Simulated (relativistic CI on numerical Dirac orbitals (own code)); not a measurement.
# Og IV: q coefficients and field-shift factors

Calculated at this level of theory: Dirac-Coulomb-Breit CI, KLI orbitals optimised for each configuration, valence Slater integrals scaled by 0.85, P86 correlation energy added to each configuration, derivatives by finite differences, QED left out (own radial code, finite nucleus).

CI space (outside the closed core [Rn] 5f14 6d10): 7s²7p³, 7s²7p²7d, 7s7p⁴, 7s²7p²8s, 7s²7p7d², 7s²7p²7f, 7s²7p6f², 7s²7p²8p. Levels of other configurations are missing.

With x = (α/α₀)² − 1 an excitation energy changes as ω = ω₀ + qx; K = 2q/ω₀ is the relative enhancement. Terms are leading LS components, so labels can repeat. The field-shift factor is F = δν/δ⟨r²⟩ for the transition from the lowest level.

Lowest level 7s²7p³ ²P°3/2.

| Level | ω₀ (cm⁻¹) | q (cm⁻¹) | K | F (GHz/fm²) |
| --- | --- | --- | --- | --- |
| 7s²7p²8s ⁴P1/2 | 86989.0 | -84570 | -1.94 | 917 |
| 7s²7p³ ⁴S°3/2 | 93673.3 | 227300 | 4.85 | -720 |
| 7s²7p³ ²D°5/2 | 100054.2 | 223000 | 4.46 | -702 |
| 7s²7p²7d ²D3/2 | 102330.6 | -12720 | -0.249 | 216 |
| 7s²7p³ ²P°1/2 | 107624.8 | 216600 | 4.03 | -674 |
| 7s²7p²7d ²D5/2 | 110436.3 | -15370 | -0.278 | 246 |
| 7s²7p²8p ²P°1/2 | 116777.6 | -66680 | -1.14 | 441 |
| 7s²7p²8p ²P°3/2 | 139547.8 | -33870 | -0.485 | 325 |
| 7s²7p²7f ²F°5/2 | 181678.5 | -27970 | -0.308 | 328 |
| 7s²7p²7f ²F°7/2 | 182784.5 | -27030 | -0.296 | 327 |
| 7s²7p²8s ⁴P3/2 | 182824.2 | 140700 | 1.54 | 258 |
| 7s²7p²8s ²P1/2 | 186147.7 | 151200 | 1.62 | 160 |
| 7s²7p²8s ²D5/2 | 188249.5 | 138900 | 1.48 | 251 |
| 7s²7p²8s ²D3/2 | 190162.9 | 151500 | 1.59 | 125 |
| 7s²7p²7d ²P3/2 | 197748.0 | 219100 | 2.22 | -587 |
| 7s²7p²7d ⁴P5/2 | 198049.4 | 253700 | 2.56 | -1590 |
| 7s²7p²7d ²F5/2 | 199197.7 | 220400 | 2.21 | -587 |
| 7s²7p²7d ⁴D1/2 | 200478.8 | 220100 | 2.2 | -525 |
| 7s²7p²7d ⁴F7/2 | 201826.4 | 218300 | 2.16 | -485 |
| 7s²7p²7d ²F7/2 | 204190.2 | 216800 | 2.12 | -500 |
| 7s²7p²7d ⁴D3/2 | 205030.6 | 223200 | 2.18 | -645 |
| 7s²7p³ ²P°3/2 | 206941.9 | 463100 | 4.48 | -1460 |
| 7s²7p²7d ²G9/2 | 207248.1 | 214100 | 2.07 | -466 |

Correlation outside the listed configurations is missing or only estimated: errors of thousands of cm⁻¹ between configurations and terms are usual at this charge. Rates and lifetimes follow the computed energies and can be off by large factors. The fine structure of a lone outer electron comes out too small, for d and f at times inverted, and misplaced configurations move strength between like terms.
